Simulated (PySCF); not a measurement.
**[Fe(CN)(NH3)5]+: what the settings change**

[Fe(CN)(NH3)5]+: Fe(II) (d6), charge +1. The structure is a PBE0-D3(BJ)/def2-SVP geometry optimised for multiplicity 5; coordination octahedral, point group C1, metal–donor distances 2.10–2.29 Å.

```
23

Fe    0.0000    0.0000    0.0000
C    -0.0618    0.0286    2.0987
N    -0.3446    0.1799    3.2208
N    -0.0109    0.0013   -2.2496
H    -0.9460   -0.1615   -2.6273
H     0.2845    0.8945   -2.6475
H     0.5863   -0.7027   -2.6862
N     2.2788    0.0410    0.0478
H     2.7266    0.9429   -0.1226
H     2.4468   -0.1627    1.0364
H     2.8235   -0.6384   -0.4854
N    -2.2928   -0.0257    0.1045
H    -2.8020   -0.8758   -0.1429
H    -2.3828    0.0672    1.1213
H    -2.8318    0.7410   -0.3009
N     0.0047    2.2777    0.1161
H     0.2647    2.4080    1.0978
H     0.6035    2.8953   -0.4346
H    -0.9343    2.6724    0.0413
N    -0.0616   -2.2700    0.0861
H    -0.6205   -2.8543   -0.5379
H     0.8710   -2.6864    0.0927
H    -0.4202   -2.4215    1.0326
```

Method (PySCF 2.14, density fitting): CASSCF(6,5) with orbitals averaged over all microstates of the shell, strongly contracted NEVPT2 on the averaged canonical orbitals; basis x2c-TZVPall on the metal, x2c-SVPall elsewhere; spin-free X2C; gas phase; spin-orbit coupling by state interaction with the mean-field operator over all roots.

Base run: NEVPT2 ground state 5T2g-like, next 5T2g-like at 357, then 5T2g-like at 578 cm⁻¹, 10Dq(CASSCF) 8461, B(CASSCF) 1119, ζ 402 cm⁻¹, μeff(300 K) 5.56 μB.

Task: What happens with the basis x2c-TZVPall on all atoms?

Result: NEVPT2 ground state 5T2g-like, next 5T2g-like at 298, then 5T2g-like at 506 cm⁻¹, 10Dq(CASSCF) 8369, B(CASSCF) 1119, ζ 402 cm⁻¹, μeff(300 K) 5.59 μB. It took 150 s against 59 s on a shared host of the same kind.

Task: What happens with orbitals averaged over the highest spin alone?

Result: NEVPT2 ground state 5T2g-like, next 5T2g-like at 356, then 5T2g-like at 575 cm⁻¹, 10Dq(CASSCF) 8430, B(CASSCF) 1143, ζ 408 cm⁻¹, μeff(300 K) 5.57 μB.

NEVPT2 lifts 5Eg-like from 7609 to 9630 cm⁻¹; on the d shell alone it tends to overshoot states that fill the eg-type orbitals.

Hardware used for the timed runs behind this: one thread of Arm Neoverse N1. The machines were shared with other jobs.
